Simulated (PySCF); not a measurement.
Species: C4H6OSi.
SMILES: `O=C1C=CC[SiH2]1`

Theory: PBE0-D3(BJ)/def2-SVP geometry optimisation, gas phase (PySCF).

Take the most abundant isotopes and a rigid rotor. 

Problem. Give the principal moments of inertia and the rotational constants in MHz.

Solution. Ia = 114.08, Ib = 167.20, Ic = 272.13 u·Å²; 505379 MHz·u·Å²/I gives A = 4430, B = 3023, C = 1857 MHz.

Problem. Classify the top.

Solution. An asymmetric top; Ray's κ = -0.094.

Problem. What does the inertial defect say?

Solution. Not planar: Δ = Ic − Ia − Ib = -9.15 u·Å². For a rigid frame Δ = −2 Σ m c², so Σ m c² = 4.57 u·Å² lies off the ab plane: 4.57 from hydrogen and 0.01 from heavier atoms. The atom farthest from that plane is 1.25 Å away.

Problem. Give the coordinates in the principal-axis frame, origin at the centre of mass.

Solution. The sense of each axis is arbitrary; atoms in the order of the calculation.
| atom | mass (u) | a (Å) | b (Å) | c (Å) |
| --- | --- | --- | --- | --- |
| O1 | 15.995 | 2.212 | -0.062 | 0.009 |
| C2 | 12.000 | 1.012 | 0.089 | 0.001 |
| C3 | 12.000 | 0.322 | 1.401 | -0.010 |
| C4 | 12.000 | -1.024 | 1.378 | -0.002 |
| C5 | 12.000 | -1.776 | 0.072 | 0.015 |
| Si6 | 27.977 | -0.407 | -1.243 | -0.006 |
| H7 | 1.008 | 0.912 | 2.323 | -0.019 |
| H8 | 1.008 | -1.598 | 2.313 | -0.005 |
| H9 | 1.008 | -2.456 | 0.008 | -0.852 |
| H10 | 1.008 | -2.423 | 0.014 | 0.907 |
| H11 | 1.008 | -0.398 | -2.070 | -1.248 |
| H12 | 1.008 | -0.394 | -2.126 | 1.195 |

Problem. List the rotational levels J(Ka,Kc) to J = 2 (cm⁻¹).

Solution. Above 0(0,0):
J = 1: 1(0,1) 0.1628, 1(1,1) 0.2097, 1(1,0) 0.2486
J = 2: 2(0,2) 0.4722, 2(1,2) 0.4964, 2(1,1) 0.6130, 2(2,1) 0.7539, 2(2,0) 0.7700

Problem. Which types of transition are allowed, and where do some lines up to J = 4 fall?

Solution. The dipole components are |μa| = 3.56 D, |μb| = 0.82 D, |μc| = 0.01 D. Intensities carry the squares of the components, which stand as 1.00 : 0.05 : 0.00 (a : b : c). Some of the stronger lines:

```tsv
type	branch	J(Ka,Kc)	MHz	lower level (cm⁻¹)
a	Q	2(2,0) ← 2(2,1)	483	0.754
a	Q	4(3,1) ← 4(3,2)	856	2.257
a	Q	1(1,0) ← 1(1,1)	1165	0.210
a	Q	3(2,1) ← 3(2,2)	2038	1.242
a	Q	2(1,1) ← 2(1,2)	3496	0.496
a	Q	4(2,2) ← 4(2,3)	4832	1.880
a	R	1(0,1) ← 0(0,0)	4880	0.000
a	R	2(1,2) ← 1(1,1)	8594	0.210
a	Q	4(1,3) ← 4(1,4)	10799	1.468
a	R	2(1,1) ← 1(1,0)	10925	0.249
a	R	3(1,3) ← 2(1,2)	12632	0.496
a	R	3(0,3) ← 2(0,2)	13084	0.472
a	R	3(2,1) ← 2(2,0)	16194	0.770
a	R	4(0,4) ← 3(0,3)	16693	0.909
a	R	4(2,3) ← 3(2,2)	19127	1.242
a	R	4(3,2) ← 3(3,1)	20203	1.583
a	R	4(1,3) ← 3(1,2)	20448	1.146
a	R	4(3,1) ← 3(3,0)	20921	1.587
```

Not checked by PBE0-D3(BJ)/def2-SVP frequencies. Constants of a rigid frame at the computed geometry: no zero-point averaging, no centrifugal distortion.

Run time: the PBE0-D3(BJ)/def2-SVP geometry optimisation behind this (12 atoms in its input) took 62 s on one thread of Arm Neoverse V1, with a peak memory of 0.49 GiB. The host was shared with other jobs.
